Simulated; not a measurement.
Dipole-allowed excitations along the series with 80 electrons in [Hg]. Calculated with a radial shooting solver on a logarithmic mesh with Libxc functionals: scalar-relativistic Kohn-Sham, exchange-only LDA, spin-unpolarised, spherical densities, finite nucleus; Fermi nuclear charge, rms radius of each element as measured or else 0.836 A^(1/3) + 0.57 fm. Time-dependent linear response with the Hartree and adiabatic exchange-only LDA kernel, continuum included through the Sternheimer equations, no spin-orbit coupling, so fine structure and intercombination lines are absent. Lines are the poles of the dipole polarisability below minus the highest occupied eigenvalue, found on a grid refined at the orbital gaps; the lowest seven at most are given, and weak or close lines can be missed. The first line takes the name of the lowest orbital gap if no other gap lies below it; otherwise a line is named after a gap within 0.6 % of it, if that gap stands alone.

Fr7+: -e(HOMO) (eV) 101.50; lowest orbital gap (eV) 6s-6p 21.100; first line (eV) 23.785 (6s-6p); f 1.74; strongest line (eV) 85.255 (unassigned); its f 3.49; static alpha (bohr^3) 3.764
Ra8+: -e(HOMO) (eV) 119.96; lowest orbital gap (eV) 6s-6p 23.461; first line (eV) 26.328 (6s-6p); f 1.77; strongest line (eV) 94.442 (unassigned); its f 9.91; static alpha (bohr^3) 3.142
Ac9+: -e(HOMO) (eV) 139.52; lowest orbital gap (eV) 6s-6p 25.904; first line (eV) 28.946 (6s-6p); f 1.80; strongest line (eV) 103.81 (unassigned); its f 9.22; static alpha (bohr^3) 2.656

Run times: 3 timed runs behind this took 6 to 8.5 s of wall time each, on one thread (processor not recorded).
